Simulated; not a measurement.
A set of 12 reactions (redistribution), with CCSD(T)/CBS values in kJ/mol:

```csv
reaction,ΔE
`B[SiH2]CF` + `O[SiH2]O[Si](O)(O)O` → `O[SiH2][SiH2]CF` + `BO[Si](O)(O)O`,-8.1
`[O]1[SiH2][S][GaH]1` + `FC1([SiH3])BO1` → `[SiH3][Ga]1[O][SiH2][S]1` + `FC1BO1`,-46.4
`O[SiH2]S` + `F[Si@H]1O[C@@H]1Cl` → `O[SiH](F)S` + `ClC1O[SiH2]1`,-11.6
`CC(C)[NH][AlH][Cl]` + `[AlH2][CH2][SiH3]` → `[SiH3][CH2][AlH][Cl]` + `CC(C)[NH][AlH2]`,-5.6
`[NH2][AlH][Cl]` + `C[SiH](C)[SiH2]F` → `C[SiH](C)[AlH][Cl]` + `N[SiH2]F`,19.7
`F[B]([AlH2])[SiH3]` + `C[SiH2][SiH2][SiH2]F` → `C[SiH2][B]([AlH2])[SiH3]` + `F[SiH2][SiH2]F`,-0.6
`C[O][Al]([F])[F]` + `NB(F)Br` → `[NH2][Al]([F])[F]` + `COB(F)Br`,15.2
`[OH][Zr]([F])([F])[SH]` + `[NH2][In]([SH])[Br]` → `[OH][Zr]([F])([F])[Br]` + `[NH2][In]([SH])[SH]`,-23.7
`B[SiH](C)BF` + `N[SiH](O)F` → `B[SiH](O)F` + `C[SiH](N)BF`,48.4
`BC1=CB1` + `CBN[SiH2]C` → `BN[SiH2]C` + `CBC1=CB1`,-2.0
`[CH3][SnH]([OH])[SH]` + `[SH][Al]1[CH2][SiH2]1` → `[OH][SnH2][SH]` + `C[SiH]1[CH2][Al]1[SH]`,0.9
`O[SiH2]N[SiH2]Cl` + `[NH2][Al]([SiH3])[CH2][SiH3]` → `[NH2][Al]([SiH3])[SiH2]O` + `[SiH3]CN[SiH2]Cl`,193.8
```

Isolated molecules relaxed with PBE0-D4/def2-TZVP; ΔE leaves out vibrations. CCSD(T)/CBS adds triple-zeta CCSD(T) − MP2 to the extrapolated MP2 energy (def2 sets, frozen cores). This one scheme is used for every species. DFT in def2-TZVPP. B3LYP here is the variant with VWN-RPA as its local correlation; programs differ in this. Elements past krypton have def2 core potentials. For Br, Ga, In, Sn, Zr outer-core shells are correlated without core-valence functions, which leaves a few kJ/mol of doubt a bond. Scalar relativity is left out up to krypton. Each species was taken in one conformer, which may not be the lowest.

Q: Give the mean, mean absolute and largest difference (level minus CCSD(T)/CBS, kJ/mol) for: PBE-D4, r2SCAN-D4, PBE0-D4, B3LYP-D4, ωB97X-V, ωB97M-V, B2PLYP, PBE, r2SCAN, MP2/def2-TZVPP, CCSD(T)/def2-TZVPP, HF/def2-QZVPP, MP2/def2-QZVPP, MP2/CBS(def2). (Best estimate.)

A: Computed: 
| level | mean | mean absolute | largest |
| --- | --- | --- | --- |
| PBE-D4 | -2.2 | 7.9 | -28.3 |
| r2SCAN-D4 | 0.7 | 3.8 | 7.9 |
| PBE0-D4 | -1.7 | 5.6 | -17.6 |
| B3LYP-D4 | -1.1 | 4.2 | -11.0 |
| ωB97X-V | -0.7 | 3.8 | -9.7 |
| ωB97M-V | 0.8 | 2.4 | -7.1 |
| B2PLYP | -0.5 | 3.1 | -7.1 |
| PBE | -2.7 | 8.1 | -30.5 |
| r2SCAN | 0.6 | 3.8 | 7.8 |
| MP2/def2-TZVPP | 1.4 | 2.2 | 11.5 |
| CCSD(T)/def2-TZVPP | 0.1 | 1.3 | 4.7 |
| HF/def2-QZVPP | -2.1 | 7.0 | -31.7 |
| MP2/def2-QZVPP | 1.4 | 2.6 | 13.2 |
| MP2/CBS(def2) | 1.3 | 2.7 | 13.7 |

The largest T1 diagnostic in the set is 0.017, for `[OH][Zr]([F])([F])[SH]` (customary mark 0.02).

CCSD(T)/CBS is a level of theory with its own doubt, and the functionals carry their triple-zeta basis error, so these figures describe this set and don't rank the functionals.

Wall times of runs on species here (6 to 15 atoms): PBE-D4/def2-TZVPP single point (48 runs), 0.9 to 23 s each on 2 to 4 threads, plus one NVIDIA H100 GPU for 5 of the runs; B3LYP-D4/def2-TZVPP single point (48 runs), 1.5 to 12 s each on 2 to 4 threads, plus one NVIDIA H100 GPU for 5 of the runs; wB97X-V/def2-TZVPP single point (48 runs), 2.2 to 20 s each on 2 to 4 threads, plus one NVIDIA H100 GPU for 5 of the runs; CCSD(T)/def2-QZVPP single point (3 runs), 9 to 17 s each on one NVIDIA H100 GPU, with 2 threads; PBE0-D4/def2-TZVP relaxation (48 runs), 7.5 s to 2.9 min each on 2 to 4 threads, plus one NVIDIA H100 GPU for 5 of the runs; PBE0-D4/def2-TZVP vibrational analysis (36 runs), 23 s to 6.3 min each on 2 to 4 threads, plus one NVIDIA H100 GPU for one of the runs. They ran on various AMD EPYC, Arm Neoverse and Intel Xeon processors (where recorded). Some hosts and some GPUs were shared, and the program was a development build.
